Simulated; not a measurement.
Species: neutral moscovium. Configuration: [Rn] 5f14 6d10 7s2 7p3 (a chosen configuration; the ground configuration is not known).

Method: scalar-relativistic Kohn-Sham, B86b exchange with PBE correlation, spin-polarised, spherical densities, point nucleus; open shells are filled with parallel spins first (spin-orbit coupling, left out, can overturn this in heavy ions); computed with a radial shooting solver on a logarithmic mesh with Libxc functionals.

Energy parts (eV):
| part | energy |
|---|---|
| total | -1378544.20 |
| kinetic | 1925158.32 |
| electron-nucleus | -3767486.26 |
| Hartree | 483508.62 |
| exchange-correlation | -19724.88 |

Orbitals (lengths in bohr, moments of r in powers of bohr; <r^-3> diverges for s and p1/2; r(max) is where P^2 peaks):
orbital,occ.,eigenvalue (eV),r(max),<r^-3>,<1/r>,<r^4>
1s up,1,-209215.7,0.004770,-,209.5,5.027e-08
1s down,1,-209215.6,0.004770,-,209.5,5.027e-08
2s up,1,-43226.96,0.03209,-,49.11,5.997e-06
2s down,1,-43226.95,0.03209,-,49.11,5.997e-06
2p up,3,-31407.55,0.03070,132900,32.56,8.054e-06
2p down,3,-31407.54,0.03070,132900,32.56,8.054e-06
3s up,1,-11655.19,0.09381,-,17.17,0.0002169
3s down,1,-11655.18,0.09381,-,17.17,0.0002169
3p up,3,-8523.950,0.1042,35440,12.76,0.0003487
3p down,3,-8523.939,0.1042,35440,12.76,0.0003487
3d up,5,-6808.346,0.08666,2962,11.41,0.0002848
3d down,5,-6808.336,0.08666,2962,11.41,0.0002848
4s up,1,-3379.752,0.2086,-,7.433,0.004045
4s down,1,-3379.737,0.2086,-,7.433,0.004045
4p up,3,-2371.999,0.2377,10410,5.821,0.007020
4p down,3,-2371.983,0.2377,10410,5.821,0.007020
4d up,5,-1720.154,0.2407,823.6,5.188,0.008569
4d down,5,-1720.137,0.2407,823.6,5.188,0.008569
4f up,7,-1128.969,0.2024,193.3,4.817,0.007651
4f down,7,-1128.953,0.2024,193.3,4.817,0.007651
5s up,1,-905.5106,0.4146,-,3.516,0.05732
5s down,1,-905.4802,0.4146,-,3.516,0.05732
5p up,3,-569.1584,0.4820,3035,2.796,0.1106
5p down,3,-569.1316,0.4820,3035,2.796,0.1106
5d up,5,-329.2444,0.5291,214.2,2.393,0.1860
5d down,5,-329.2097,0.5291,214.2,2.393,0.1860
5f up,7,-111.4920,0.5769,38.12,1.972,0.4022
5f down,7,-111.4431,0.5769,38.13,1.972,0.4020
6s up,1,-179.1548,0.8116,-,1.623,0.9226
6s down,1,-179.0730,0.8116,-,1.623,0.9227
6p up,3,-85.5143,0.9944,652.3,1.228,2.415
6p down,3,-85.4451,0.9946,652.5,1.229,2.400
6d up,5,-21.5805,1.254,29.33,0.8762,10.27
6d down,5,-21.2347,1.252,29.96,0.8850,9.586
7s up,1,-19.1815,1.801,-,0.6273,33.59
7s down,1,-18.1163,1.781,-,0.6397,31.38
7p up,3,-4.7822,2.667,52.37,0.3857,242.7
7p down,0,-3.0468,2.632,54.25,0.3879,261.4

The highest occupied level is 7p up at -4.782 eV. Summed over all electrons, <r^2> = 94.77 bohr^2, which gives a Langevin (diamagnetic) susceptibility term of -75.1 x 10^-6 cm^3/mol.

The run behind this took 0.47 s of wall time on one thread (processor not recorded).
